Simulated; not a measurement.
Relaxation of a periodic cell of 17 atoms, Si16P (host Si, host structure diamond, interstitial P), to a largest force component of 0.03 eV/Å in at most 60 steps.

Computed with DFT PBE, scalar-relativistic, plane waves, PAW. Settings: PAW set soft_1, cutoff 420 eV, k mesh 2x2x2, gaussian smearing 0.05 eV, spin collinear.

```xyz
17
Lattice="0.0000 5.4300 5.4300 5.4300 0.0000 5.4300 5.4300 5.4300 0.0000" Properties=species:S:1:pos:R:3:forces:R:3
Si 0.000 0.000 0.000 0.02 0.03 0.02
Si 1.357 1.357 1.357 -0.22 -0.22 -0.24
Si 2.715 2.715 0.000 -0.03 -0.02 -0.44
Si 4.072 4.072 1.357 0.30 0.31 -0.36
Si 2.715 0.000 2.715 -0.06 -0.56 -0.07
Si 4.072 1.357 4.072 0.45 -0.49 0.43
Si 5.430 2.715 2.715 0.66 0.04 -0.05
Si 6.787 4.072 4.072 -0.14 0.13 0.10
Si 0.000 2.715 2.715 -0.53 -0.05 -0.06
Si 1.357 4.072 4.072 -0.46 0.42 0.39
Si 2.715 5.430 2.715 0.02 0.62 -0.04
Si 4.072 6.787 4.072 0.13 -0.14 0.11
Si 2.715 2.715 5.430 -0.01 0.01 0.80
Si 4.072 4.072 6.787 0.09 0.10 -0.16
Si 5.430 5.430 5.430 0.01 0.00 0.03
Si 6.787 6.787 6.787 -0.11 -0.10 -0.16
P 2.740 8.161 8.204 -0.13 -0.08 -0.30
```

Q: Where does it end, and by what steps?

A: The run converged. The force dipped under the threshold on the way, but the program's further checks kept it going. Limits of this set-up: coarse k mesh, a small cell, in which the defect meets its images. After 11 steps the energy has fallen by 0.119 eV; Si13 moved furthest, 0.05 Å.

| step | energy less start (eV) | largest force component (eV/Å) | accepted |
| --- | --- | --- | --- |
| 0 | 0.0000 | 0.797 | yes |
| 1 | -0.1080 | 0.225 | yes |
| 2 | -0.1176 | 0.030 | yes |
| 3 | -0.1176 | 0.030 | yes |
| 4 | -0.1178 | 0.023 | yes |
| 5 | -0.1180 | 0.013 | yes |
| 6 | -0.1181 | 0.011 | yes |
| 7 | -0.1183 | 0.021 | yes |
| 8 | -0.1184 | 0.021 | yes |
| 9 | -0.1187 | 0.015 | yes |
| 10 | -0.1188 | 0.006 | yes |
| 11 | -0.1188 | 0.006 | yes |

```xyz
17
Lattice="0.0000 5.4300 5.4300 5.4300 0.0000 5.4300 5.4300 5.4300 0.0000" Properties=species:S:1:pos:R:3
Si -0.002 0.000 0.003
Si 1.343 1.346 1.345
Si 2.712 2.719 -0.030
Si 4.084 4.087 1.347
Si 2.710 -0.047 2.710
Si 4.091 1.341 4.093
Si 5.478 2.723 2.712
Si 6.777 4.086 4.081
Si -0.031 2.720 2.714
Si 1.344 4.089 4.088
Si 2.712 5.464 2.715
Si 4.080 6.783 4.081
Si 2.710 2.724 5.481
Si 4.081 4.087 6.778
Si 5.431 5.435 5.431
Si 6.778 6.784 6.779
P 2.742 8.118 8.176
```

Whether the end is a true minimum wasn't checked by a vibrational analysis.

Run time: 88 s on 2 threads of Arm Neoverse V1, with other jobs on the host, peak memory 0.69 GiB.
